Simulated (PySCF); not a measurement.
Species: C₃H₁₂NOSi₂ (doublet state).
Structure used (GFN2-xTB), in Å, numbered top down from 1:
```xyz
19
C3H12NOSi2 angstrom
C     -3.5553   -0.3319    0.0215
N     -2.1243   -0.1580    0.0125
Si    -1.3195    0.8606   -1.1173
Si     0.9315    0.6982   -0.7453
C      1.3432   -0.8542    0.1694
O      2.5537   -1.2942    0.5821
C      3.6572   -0.4593    0.3564
H     -3.8200   -1.2713    0.5117
H     -4.0779    0.4848    0.5335
H     -3.9072   -0.3653   -1.0072
H     -1.7413   -0.2273    0.9433
H     -1.7833    0.3780   -2.4250
H     -1.7731    2.2675   -1.0674
H      1.4886    1.8589   -0.0146
H      1.6647    0.7693   -2.0299
H      0.5961   -1.5986    0.4039
H      4.5409   -1.0230    0.6531
H      3.5859    0.4540    0.9549
H      3.7301   -0.1791   -0.6976
```

The hyperfine couplings belong to this conformer and change with its torsions.

Identity: `CN[SiH2][SiH2][CH]OC` [radical].

Theory: PySCF 2.14.0, UKS B3LYP, pcH-1 on C H N O Si, non-relativistic, mean-field spin-orbit, GIAO. Geometry: GFN2-xTB, one conformer, isolated molecule. Couplings are sensitive to structure, and on GFN2-xTB geometries they can be far from those on DFT ones. No stability test was run, so a lower SCF solution isn't excluded.

The Mulliken spin populations are largest on C5 (+0.80) and O6 (+0.15). The angles at C5 add up to 359.9°, so it is planar; its axial dipolar tensor and the negative coupling of its proton fit spin in a p orbital normal to that plane.

(1) Find Q in a(H) = Q·ρ(C) for the protons on the planar carbons that carry spin.

Answers

(1) 
| H | C | ρ(C) | a(H) (G) | a/ρ (G) |
| --- | --- | --- | --- | --- |
| H16 | C5 | +0.803 | -17.92 | -22.3 |

One proton gives one ratio, Q = -22.3 G, and no test of linearity.

Couplings in gauss use g_iso = 2.0035.

Run time: the PySCF run behind this (19 atoms in its input) took 1.7 min on one thread of Arm Neoverse V2, with a peak memory of 1.1 GiB. The host was shared, so the time is rough.
